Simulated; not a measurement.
Values are calculated unless marked as measured or tabulated.
Species: Es4+. Configuration: [Rn] 5f8 6f1 (not the ground configuration).

Code: a radial shooting solver on a logarithmic mesh with Libxc functionals. Model: scalar-relativistic Kohn-Sham, PBE, spin-polarised, spherical densities, point nucleus; open shells are filled with parallel spins first (spin-orbit coupling, left out, can overturn this in heavy ions).

Energy parts (hartree):
total: -33826.6626
kinetic: 41329.1583
electron-nucleus: -86863.9146
Hartree: 12246.5135
exchange-correlation: -538.4198

Orbitals (lengths in bohr, moments of r in powers of bohr):
orbital  occ.  eigenvalue (hartree)      <r>
1s up       1             -5124.132  0.01216
1s down     1             -5124.132  0.01216
2s up       1             -987.7781  0.05104
2s down     1             -987.7770  0.05104
2p up       3             -796.0014  0.04873
2p down     3             -796.0003  0.04873
3s up       1             -256.7391   0.1320
3s down     1             -256.7043   0.1320
3p up       3             -204.4690   0.1382
3p down     3             -204.4319   0.1382
3d up       5             -164.5924   0.1262
3d down     5             -164.5631   0.1262
4s up       1             -69.72472   0.2837
4s down     1             -69.70281   0.2837
4p up       3             -52.72495   0.3093
4p down     3             -52.70703   0.3093
4d up       5             -37.53835   0.3197
4d down     5             -37.51812   0.3197
4f up       7             -22.09073   0.3100
4f down     7             -22.05781   0.3099
5s up       1             -17.66178   0.5771
5s down     1             -17.55710   0.5758
5p up       3             -12.23740   0.6539
5p down     3             -12.10379   0.6522
5d up       5              -7.04856   0.7523
5d down     5              -6.89491   0.7509
5f up       7              -2.25503    1.014
5f down     1              -2.10436    1.027
6s up       1              -4.13914    1.224
6s down     1              -4.01081    1.234
6p up       3              -2.74335    1.484
6p down     3              -2.64936    1.501
6d up       0              -1.49432    2.010
6d down     0              -1.43536    2.033
6f up       1              -0.69410    3.576
7s up       0              -1.39016    2.656
7s down     0              -1.33928    2.655

The highest occupied level is 6f up at -18.887 eV. The configuration is held as typed, so some empty levels lie below it. Spin moment in Bohr magnetons: 7.

Run time: the calculation behind this took 0.38 s on one thread (processor not recorded).
